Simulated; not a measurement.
Stepwise reaction of `[OH][GaH][OH]` with methanol, as a gas-phase model of exchange steps in deposition or etching. ΔE in kJ/mol; ΔG adds harmonic PBE0-D4 terms to CCSD(T)/CBS, at 1 bar.

Gas-phase electronic energies from the program, PBE0-D4/def2-TZVP geometries. CCSD(T)/CBS adds triple-zeta CCSD(T) − MP2 to the extrapolated MP2 energy (def2 sets, frozen cores). This one scheme is used for every species. Functionals use def2-TZVPP. B3LYP here is the variant with VWN-RPA as its local correlation; programs differ in this. For Ga outer-core shells are correlated without core-valence functions, which leaves a few kJ/mol of doubt a bond. Scalar relativity is left out up to krypton. Each species was taken in one conformer, which may not be the lowest.

```tsv
step	reaction	PBE-D4	B3LYP-D4	ωB97M-V	CCSD(T)/CBS	ΔG(400 K)
1	`[OH][GaH][OH]` + CH₃OH → `C[O][GaH][OH]` + H₂O	4.0	2.7	5.0	1.6	2.7
2	`C[O][GaH][OH]` + CH₃OH → `C[O][GaH][O]C` + H₂O	3.7	2.7	5.0	1.7	1.5
```

(1) By hand: ΔE of the 2 steps together at CCSD(T)/CBS.

Results:

(1) (1.6) + (1.7) = 3.3 kJ/mol, or 1.6 kJ/mol a step.

In ΔE the steps differ by no more than 0.1 kJ/mol. ΔG lies between 1.5 and 2.7 kJ/mol a step. PBE-D4 differs from CCSD(T)/CBS by 2.0 to 2.4 kJ/mol a step. Isolated molecules leave out the surface, adducts and barriers. Largest T1 diagnostic: 0.015.

Wall times of runs on species here (3 to 12 atoms): PBE0-D4/def2-TZVPP single point (5 runs), 0.2 to 3.8 s each on 2 to 4 threads; PBE0-D4/def2-TZVP vibrational analysis (5 runs), 0.8 s to 3.3 min each on 2 to 4 threads, plus one NVIDIA H100 GPU for one of the runs. They ran on various AMD EPYC and Arm Neoverse processors (where recorded). Some hosts and some GPUs were shared, and the program was a development build.
